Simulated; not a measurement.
The gradient vanishes at this geometry of GeH3F (point group C2v).

```xyz
5

Ge     0.0000     0.1183     0.0000
H      1.5626    -0.0666     0.0000
H      0.0000     1.7408     0.0000
H     -1.5626    -0.0666     0.0000
F      0.0000    -1.7259     0.0000
```
Charge 0, spin multiplicity 1.

### Question
Is this stationary point a minimum or a saddle point for PBE/def2-TZVP, restricted? Give the evidence from the Hessian.

### Answer
First-order saddle, 999i cm⁻¹. Harmonic wavenumbers (cm⁻¹): 999i, 511, 644, 718, 970, 1096, 1774, 1929, 1978. The lowest imaginary mode moves mainly H3, H2, H4. Stepping along it and relaxing lowers the energy by 61.6 kcal/mol: the bonds are kept, in a shape that is tetrahedral (that point against this one: F–Ge 1.77 against 1.84 Å; Ge–H 1.54 against 1.57/1.62 Å; sorted bond angles differing by up to 74°), and the point group is then C3v (minimum).
